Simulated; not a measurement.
Reactions of CH8OSi3, SMILES `OC[SiH]1[SiH2][SiH2]1`.

Gas-phase electronic energies from the program, PBE0-D4/def2-TZVP geometries. CCSD(T)/CBS adds triple-zeta CCSD(T) − MP2 to the extrapolated MP2 energy (def2 sets, frozen cores). This one scheme is used for every species, atoms too. Functionals use def2-TZVPP. No spin–orbit coupling; open shells (•) take unrestricted orbitals. Spin–orbit coupling would lower the free atoms: a little for C, O, Si. Each species was taken in one conformer, which may not be the lowest.

```
                                                                    reaction  PBE0-D4 (kJ/mol)  ωB97M-V (kJ/mol)
                           `OC[SiH]1[SiH2][SiH2]1` → `C[SiH]1[SiH2]O[SiH2]1`              -322              -346
               `OC[SiH]1[SiH2][SiH2]1` + H₂ → `[SiH2]1[SiH2][SiH2]1` + CH₃OH               -39               -38
`OC[SiH]1[SiH2][SiH2]1` + `CO[SiH3]` → `OCCO[SiH3]` + `[SiH2]1[SiH2][SiH2]1`                -9               -10
              `OC[SiH]1[SiH2][SiH2]1` + CH₄ → `C[SiH]1[SiH2][SiH2]1` + CH₃OH               -10                -9
                 `OC[SiH]1[SiH2][SiH2]1` + H₂ → `C[SiH]1[SiH2][SiH2]1` + H₂O              -134              -133
                           `OC[SiH]1[SiH2][SiH2]1` → `[SiH3][SiH]1OC[SiH2]1`              -110              -129
          `OC[SiH]1[SiH2][SiH2]1` + `CBN` → `CBNCO` + `[SiH2]1[SiH2][SiH2]1`                14                15
        `OC[SiH]1[SiH2][SiH2]1` → `[CH2]` (triplet) + `O[SiH]1[SiH2][SiH2]1`               297               296
              `OC[SiH]1[SiH2][SiH2]1` + H₂O → `O[SiH]1[SiH2][SiH2]1` + CH₃OH               -81               -87
                            `OC[SiH]1[SiH2][SiH2]1` → C• + 8 H• + O• + 3 Si•              4148              4159
```

**Question.** Give the CCSD(T)/CBS values in the same order. (Estimate.)

**Answer.** The calculation gave: -345, -39, -10, -10, -138, -125, 15, 292, -83, 4164 kJ/mol.

Largest T1 diagnostic: 0.015, for `[SiH2]1[SiH2][SiH2]1`.

Wall-clock times of runs on species here (2 to 13 atoms): PBE0-D4/def2-TZVPP single point (15 runs), 0.05 to 7.5 s each; B97M-V/def2-TZVPP single point (11 runs), 0.15 to 21 s each; wB97M-V/def2-TZVPP single point (15 runs), 0.15 to 31 s each; PBE0-D4/def2-TZVP relaxation (15 runs), 0.15 to 51 s each; PBE0-D4/def2-TZVP vibrational analysis (11 runs), 0.15 s to 5.9 min each; CCSD(T)/def2-TZVPP single point (15 runs), 0.1 s to 7.7 min each. They ran on 2 to 4 threads of various AMD EPYC and Arm Neoverse processors (where recorded). Some hosts were shared with other jobs. The program was a development build.
